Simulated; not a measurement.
Results of a calculation; reference values are marked as such.
Species: Rg. Configuration: [Rn] 5f14 6d8 7s1 7p2 (a chosen configuration; the ground configuration is not known). Level of theory: Dirac Kohn-Sham, RPBE, spin-unpolarised, spherical densities, finite nucleus; open shells are shared between the two j in proportion to 2j + 1; Fermi nuclear charge, rms radius 6.05 fm (estimated from 0.836 A^(1/3) + 0.57 fm) (a radial shooting solver on a logarithmic mesh with Libxc functionals).

Unscreened Slater integrals over Kohn-Sham orbitals (eV). Large and small components are both included.

integral           value
F0(7p3/2,7p3/2)   5.7642
F2(7p3/2,7p3/2)   3.0073
F0(7p3/2,7p1/2)   6.6296
G2(7p3/2,7p1/2)   2.8840
F0(7p3/2,6d5/2)   7.2905
F2(7p3/2,6d5/2)   2.2066
G1(7p3/2,6d5/2)   1.0263
G3(7p3/2,6d5/2)  0.78801
F0(7p3/2,7s1/2)   7.0166
G1(7p3/2,7s1/2)   2.7256
F0(7p1/2,7p1/2)   8.1733
F0(7p1/2,6d5/2)   9.7320
G3(7p1/2,6d5/2)   2.2259
F0(7p1/2,7s1/2)   9.0167
G1(7p1/2,7s1/2)   5.8429
F0(6d5/2,6d5/2)   13.763
F2(6d5/2,6d5/2)   7.2657
F4(6d5/2,6d5/2)   4.8458
F0(6d5/2,7s1/2)   11.453
G2(6d5/2,7s1/2)   4.2392
F0(7s1/2,7s1/2)   10.240

Time and hardware: the calculation behind this needed 0.31 s on one thread (processor not recorded).
